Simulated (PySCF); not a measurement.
Two species compared at the same levels of theory.

First species: C8H15B.
InChI=1S/C8H15B/c1-2-8(6-9-5-1)7-3-4-7/h7-9H,1-6H2/t8-/m1/s1

Second species: C₇H₉F₂P.
InChI=1S/C7H9F2P/c1-4-6(8)5(2)10(3)7(4)9/h1-3H3

Levels: CAM-B3LYP/def2-SVPD for HOMO energy, LUMO energy, HOMO–LUMO gap and static isotropic polarisability; TDDFT CAM-B3LYP/def2-SVPD for lowest singlet excitation; TDA CAM-B3LYP/def2-SVPD for lowest triplet excitation (Tamm–Dancoff); ΔSCF CAM-B3LYP/def2-SVPD for vertical ionisation energy. Geometries: PBE0-D3(BJ)/def2-SVP. Each species is one conformer at its optimised geometry, gas phase, non-relativistic unless stated; the electronic structure was computed with PySCF and density fitting.

Values for the first species:

* HOMO energy: -9.05 eV
* LUMO energy: 0.42 eV
* HOMO–LUMO gap: 9.47 eV
* Lowest singlet excitation: 5.81 eV
* Lowest triplet excitation (Tamm–Dancoff): 5.33 eV
* Static isotropic polarisability: 102.9 au
* Vertical ionisation energy: 9.69 eV

Q: Estimate the same properties for the second species, and the change in each.

A: 
```
                                property     first    second  second less first
                             HOMO energy  -9.05 eV  -7.57 eV           +1.48 eV
                             LUMO energy   0.42 eV   0.00 eV           -0.42 eV
                           HOMO–LUMO gap   9.47 eV   7.57 eV           -1.90 eV
               lowest singlet excitation   5.81 eV   4.51 eV           -1.30 eV
lowest triplet excitation (Tamm–Dancoff)   5.33 eV   2.90 eV           -2.43 eV
         static isotropic polarisability  102.9 au  107.9 au            +5.0 au
              vertical ionisation energy   9.69 eV   8.14 eV           -1.55 eV
```

On the first: No computed singlet falls in the visible range (750 to 380 nm, 1.65 to 3.26 eV); S1 lies 2.55 eV above its blue end. The polarisability is 15.24 Å³ as a volume (1 au = 0.148185 Å³), or 1.51 au for each of the 68 electrons.

On the second: The ΔSCF ionisation energy exceeds −ε(HOMO) by 0.57 eV with CAM-B3LYP. S1 lies 3.06 eV below the HOMO–LUMO gap; its leading configuration is HOMO→LUMO, weight 0.96.

Run times: of two timed runs behind this (TDDFT CAM-B3LYP/def2-SVPD; inputs of 19 to 24 atoms), the shorter took 7.1 min of wall time and the longer 8.4 min, on one thread of Arm Neoverse V2. The hosts were shared, so the times are rough.
